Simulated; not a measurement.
A set of 12 reactions (ligand exchange), with CCSD(T)/CBS values in kJ/mol:

| reaction | ΔE |
| --- | --- |
| `C[SiH2]NCF` + `O=C[SeH]` → `C[SiH2][Se]C=O` + `NCF` | -21.9 |
| `C=CB(C)Cl` + HCl → `CB(Cl)Cl` + `C=C` | -63.5 |
| `B[C@@H]1C[Si@@H]1F` + `C=C(N)O` → `BOC(=C)N` + `F[SiH]1CC1` | -71.9 |
| `CB[SiH2]O` + `N=C(N)S` → `N=C(S)N[SiH2]O` + `BC` | -85.1 |
| `CO[Si](C)(O)F` + NH₃ → `C[Si](N)(O)F` + CH₃OH | 50.4 |
| `C[SiH2][GeH2][CH3]` + HI → `[CH3][GeH2][I]` + `C[SiH3]` | -78.8 |
| `[CH3][GaH][CH2]S` + `N=C=O` → `[CH3][GaH][N]=C=O` + CH₃SH | -96.8 |
| `BC([SiH3])BCl` + H₂S → `SBCl` + `BC[SiH3]` | -44.2 |
| `C[SiH](F)[SiH2]O` + H₂S → `O[SiH2]S` + `C[SiH2]F` | -88.2 |
| `N=C(O)[SiH2][SiH3]` + `OB(O[SiH3])O[SiH3]` → `[SiH3]OB(O[SiH3])O[SiH3]` + `N=C(O)[SiH3]` | -98.7 |
| `[AlH2][Se][SiH3]` + `C=C=C(N)F` → `C=C=C(F)N[SiH3]` + `[AlH2][SeH]` | 15.0 |
| `N[SiH2][SbH][OH]` + `C[SiH2]O` → `C[SiH2]O[SiH2]N` + `[OH][SbH2]` | -102.6 |

Computed with an electronic-structure code on PBE0-D4/def2-TZVP structures; ΔE is electronic, products minus reactants. CCSD(T)/CBS adds triple-zeta CCSD(T) − MP2 to the extrapolated MP2 energy (def2 sets, frozen cores). This one scheme is used for every species. Functionals use def2-TZVPP. B3LYP here is the variant with VWN-RPA as its local correlation; programs differ in this. Elements past krypton have def2 core potentials. For Ga, Ge, I, Sb, Se outer-core shells are correlated without core-valence functions, which leaves a few kJ/mol of doubt a bond. Scalar relativity is left out up to krypton. Each species was taken in one conformer, which may not be the lowest. Close contacts that the SMILES don't draw, and that count in the energies: S···Ga 2.67 Å in `[CH3][GaH][CH2]S`.

Question: Give the mean, mean absolute and largest difference (level minus CCSD(T)/CBS, kJ/mol) for: PBE-D4, PBE0-D4, B3LYP-D4, ωB97X-V, B2PLYP, PBE, PBE0, B3LYP, SCS-MP2/def2-TZVPP, CCSD/def2-TZVPP, MP2/def2-QZVPP, SCS-MP2/def2-QZVPP, HF/CBS(def2), MP2/CBS(def2). (Estimate.)

Answer: the program gave:
| level | mean | mean absolute | largest |
| --- | --- | --- | --- |
| PBE-D4 | 8.2 | 10.9 | 28.1 |
| PBE0-D4 | 5.1 | 7.0 | 20.4 |
| B3LYP-D4 | -0.7 | 3.5 | -6.3 |
| ωB97X-V | -0.3 | 3.0 | -7.8 |
| B2PLYP | -3.6 | 4.3 | -10.0 |
| PBE | 6.9 | 11.1 | 27.3 |
| PBE0 | 3.9 | 7.3 | 19.7 |
| B3LYP | -2.8 | 5.3 | -12.7 |
| SCS-MP2/def2-TZVPP | -5.0 | 6.3 | -13.4 |
| CCSD/def2-TZVPP | -1.8 | 4.1 | -10.7 |
| MP2/def2-QZVPP | -3.1 | 3.8 | -9.6 |
| SCS-MP2/def2-QZVPP | -5.1 | 5.8 | -13.0 |
| HF/CBS(def2) | -14.2 | 16.9 | -47.1 |
| MP2/CBS(def2) | -2.7 | 4.3 | -10.1 |

The largest T1 diagnostic in the set is 0.018, for `N=C=O` (customary mark 0.02).

CCSD(T)/CBS is a level of theory with its own doubt, and the functionals carry their triple-zeta basis error, so these figures describe this set and don't rank the functionals.

Wall-clock times of runs on species here (2 to 16 atoms): PBE-D4/def2-TZVPP single point (47 runs), 0.2 to 7 s each on 2 to 4 threads, plus one NVIDIA H100 GPU for 5 of the runs; wB97X-V/def2-TZVPP single point (47 runs), 0.45 to 20 s each on 2 to 4 threads, plus one NVIDIA H100 GPU for 5 of the runs; MP2/def2-QZVPP single point (35 runs), 3.9 to 74 s each on 2 to 4 threads, plus one NVIDIA H100 GPU for 5 of the runs; PBE0-D4/def2-TZVP vibrational analysis (34 runs), 1.5 s to 11 min each on 2 to 4 threads, plus one NVIDIA H100 GPU for one of the runs. They ran on various AMD EPYC, Arm Neoverse and Intel Xeon processors (where recorded). Some hosts and some GPUs were shared, and the program was a development build.
